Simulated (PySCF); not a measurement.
## Radial density of Ra⁵⁹⁺ (radium, charge +59)

UHF, [Ar] 3d10 4s1, 2S determinant. Calculation: PySCF 2.14, in an uncontracted even-tempered set (18 s from 8.9 bohr⁻², ratio 2.5; 14 p from 12 bohr⁻², ratio 2.5; 7 d from 20 bohr⁻², ratio 2.5; 4 f from 51 bohr⁻², ratio 2.7; 4 g from 77 bohr⁻², ratio 2.7); the spin-free X2C one-electron Hamiltonian (Gaussian nucleus).

```csv
r (bohr),4πr²ρ (e/bohr),4πr²(ρα − ρβ)
0.0114,124.1,0.1980
0.0192,107.4,0.0356
0.0323,144.7,0.8260
0.0543,155.9,0.4092
0.0913,122.1,0.9487
0.154,127.0,0.6440
0.258,24.18,3.6931
0.435,1.843,1.7309
0.731,0.01023,0.0102
```

Densities and radii are taken from the X2C orbitals without a picture-change correction, which distorts them close to the nucleus.

Spin-orbit coupling, which splits the p, d and f shells strongly at this Z, is absent.
